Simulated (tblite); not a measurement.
Run record: tight-binding relaxation, `COC(=O)/C=C\[SiH](C)C`.

Computed with GFN2-xTB geometry optimisation, gas phase (tblite 0.8.0). Start geometry: from a force field or distance geometry. The command runs a driver script over a list of jobs; the input below is this job's line of settings and its coordinates in Å.

Command:
```bash
OMP_NUM_THREADS=1 python probes_run.py task.json out
```

Input:
```
{"job": {"kind": "relax", "xc": "GFN2-xTB", "basis": "xTB"}, "charge": 0, "multiplicity": 1}
C      3.861500     0.085000     1.020700
O      2.949600     0.694000     0.078400
C      1.618200     0.324400    -0.006400
O      1.187900    -0.537900     0.734300
C      0.825500     1.037800    -1.008300
C     -0.466100     0.806700    -1.229200
Si    -1.340100    -0.426300    -0.264100
C     -2.898000    -0.832300    -1.236600
C     -1.930800     0.416700     1.318600
H      4.059300    -0.963200     0.766700
H      4.824600     0.642900     0.901000
H      3.519400     0.230600     2.068500
H      1.269200     1.810300    -1.641500
H     -0.986300     1.381100    -2.005700
H     -0.709700    -1.684900    -0.001700
H     -3.620600     0.009100    -1.136900
H     -2.557000    -0.949200    -2.297200
H     -3.385000    -1.751400    -0.857200
H     -2.386400     1.384400     0.977200
H     -2.727600    -0.175800     1.815300
H     -1.116400     0.669700     2.003700
```

Output:
```
step      E/eV     max force
  0    -782.81437    2.796
  1    -783.05630    0.930
  2    -783.15508    0.939
  3    -783.22657    0.745
  4    -783.29266    0.721
  5    -783.36006    0.484
  6    -783.38346    0.345
  7    -783.39708    0.280
  8    -783.40520    0.287
  9    -783.41491    0.233
... (85 lines left out)
 95    -783.47888    0.018
 96    -783.47895    0.021
 97    -783.47903    0.022
 98    -783.47909    0.015
 99    -783.47913    0.015
100    -783.47917    0.018
101    -783.47923    0.019
102    -783.47929    0.014
103    -783.47934    0.012
104    -783.47936    0.009
```

«max force» is the largest atomic force in eV/Å.

Task: From which step on does the largest force stay under 0.1 eV/Å, and how much energy is left to gain from there?

Result: From step 26 (0.094 eV/Å), 27.1 meV above the end.

Main results: energy lowered by 15.3 kcal/mol over 104 steps; largest atomic force 0.009 eV/Å at the end.

Task: Where do the atoms end?

Result: 0.272 Å rms from the input after alignment:
```
atom  x, y, z in Å
C1     3.7035    0.2102    1.0648
O2     2.9241    0.7940    0.0319
C3     1.6407    0.4163   -0.0234
O4     1.1451   -0.3617    0.7626
C5     0.9188    1.0434   -1.1297
C6    -0.3554    0.7272   -1.3446
Si7   -1.3314   -0.5079   -0.2770
C8    -2.9660   -0.7168   -1.2455
C9    -1.7773    0.2694    1.4024
H10    3.7476   -0.8735    0.9364
H11    4.6961    0.6456    0.9823
H12    3.2677    0.4292    2.0420
H13    1.4875    1.7415   -1.7283
H14   -0.8626    1.2027   -2.1737
H15   -0.7021   -1.8281   -0.2071
H16   -3.4724    0.2317   -1.4001
H17   -2.8002   -1.1603   -2.2228
H18   -3.6529   -1.3638   -0.7097
H19   -2.2372    1.2465    1.2773
H20   -2.4831   -0.3602    1.9351
H21   -0.8998    0.3860    2.0268
```

Task: Estimate the wall time. Hardware: one thread, Intel Xeon at 2.50 GHz (x86_64), no GPU, shared host.

Result: About 2.9 s.
Labels such as C1 count atoms from 1, the log's own numbers from 0.
